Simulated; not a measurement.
Input (B3LYP-D3(BJ)/def2-TZVP):

Input:
```yaml
crystal:
  periodic: [false, false, false]
  atoms:
    - {symbol: C, position_ang: [-0.41597819, 0.01598648, -0.01323908]}
    - {symbol: C, position_ang: [0.81748874, 0.02013170, 0.00421100]}
    - {symbol: H, position_ang: [1.88946898, 0.02518774, 0.01507812]}
    - {symbol: H, position_ang: [-1.10517978, 0.87425604, -0.02536848]}
    - {symbol: H, position_ang: [-1.10281958, -0.84416833, -0.00313766]}
basis:
  gaussian:
    orbitals: def2-TZVP
hamiltonian:
  xc: b3lyp
  dispersion: d3bj
total_charge: 1
relax: {f_tol: 0.002, max_steps: 150}
```

End of the output:

```
492 factors; their error is unknown
mean field: 0.15 GiB planned
mean field evaluation 32: about -2112.0645 eV, gradient 4.5e-1 eV
mean field -2112.06480373 eV, -77.6169499280 hartree, gradient 1.0e-5 eV, S^2 0.000000; 0 other end points of the search recorded, 0 dependent functions left out
the calculation of the forces begins
reference -2112.06498014 eV, -77.6169564113 hartree; 7, 7 occupied and 73, 73 virtual orbitals, 492 factors
relax step   4: F+E_penalty+E_count = -2112.14813064 eV  Δ(F+E_penalty+E_count) = -1.057e-2 eV  max|allowed force component| = 2.076e-1 eV/Å  Δτ_max = 0.0405 Å  (31 SCF iters, accepted)
these checks for a lower state are left out or cut short: starts, cluster_reference, orbital_swaps, neighbouring_geometries, increment
integrals: 0.01 GiB planned
492 factors; their error is unknown
mean field: 0.15 GiB planned
mean field -2112.06631124 eV, -77.6170053282 hartree, gradient 1.0e-5 eV, S^2 0.000000; 0 other end points of the search recorded, 0 dependent functions left out
the calculation of the forces begins
reference -2112.06648756 eV, -77.6170118076 hartree; 7, 7 occupied and 73, 73 virtual orbitals, 492 factors
relax step   5: F+E_penalty+E_count = -2112.14961919 eV  Δ(F+E_penalty+E_count) = -1.489e-3 eV  max|allowed force component| = 6.005e-2 eV/Å  Δτ_max = 0.0113 Å  (32 SCF iters, accepted)
these checks for a lower state are left out or cut short: starts, cluster_reference, orbital_swaps, neighbouring_geometries, increment
integrals: 0.01 GiB planned
492 factors; their error is unknown
mean field: 0.15 GiB planned
mean field -2112.06642347 eV, -77.6170094523 hartree, gradient 1.0e-5 eV, S^2 0.000000; 0 other end points of the search recorded, 0 dependent functions left out
the calculation of the forces begins
reference -2112.06659975 eV, -77.6170159307 hartree; 7, 7 occupied and 73, 73 virtual orbitals, 492 factors
relax step   6: F+E_penalty+E_count = -2112.14973763 eV  Δ(F+E_penalty+E_count) = -1.184e-4 eV  max|allowed force component| = 7.685e-3 eV/Å  Δτ_max = 0.0019 Å  (32 SCF iters, accepted)
these checks for a lower state are left out or cut short: starts, cluster_reference, orbital_swaps, neighbouring_geometries, increment
integrals: 0.01 GiB planned
492 factors; their error is unknown
mean field: 0.15 GiB planned
mean field -2112.06642341 eV, -77.6170094502 hartree, gradient 1.0e-5 eV, S^2 0.000000; 0 other end points of the search recorded, 0 dependent functions left out
the calculation of the forces begins
reference -2112.06659969 eV, -77.6170159283 hartree; 7, 7 occupied and 73, 73 virtual orbitals, 492 factors
relax step   7: F+E_penalty+E_count = -2112.14973958 eV  Δ(F+E_penalty+E_count) = -1.948e-6 eV  max|allowed force component| = 5.015e-4 eV/Å  Δτ_max = 0.0005 Å  (32 SCF iters, accepted)
integrals: 0.01 GiB planned
492 factors; their error is unknown
mean field: 0.15 GiB planned
mean field evaluation 64: about -2112.0664 eV, gradient 1.0e-5 eV
mean field -2112.06642341 eV, -77.6170094502 hartree, gradient 1.0e-5 eV, S^2 0.000000; 1 other end points of the search recorded, 0 dependent functions left out
the calculation of the forces begins
reference -2112.06659969 eV, -77.6170159283 hartree; 7, 7 occupied and 73, 73 virtual orbitals, 492 factors
Total energy: -2112.14991586 eV, -77.6200777412 hartree
Atom 0 at    -0.470443     0.016718    -0.009672 Å, force    -0.000502     0.000035    -0.000024 eV/Å
Atom 1 at     0.781110     0.020482     0.003624 Å, force    -0.000135     0.000365     0.000084 eV/Å
Atom 2 at     1.862329     0.023911     0.015152 Å, force     0.000308    -0.000225    -0.000047 eV/Å
Atom 3 at    -1.047487     0.954457    -0.027957 Å, force     0.000182    -0.000153    -0.000006 eV/Å
Atom 4 at    -1.042530    -0.924175    -0.003603 Å, force     0.000147    -0.000022    -0.000008 eV/Å
Dipole moment:     0.115055     0.000412     0.001232 e Å
```
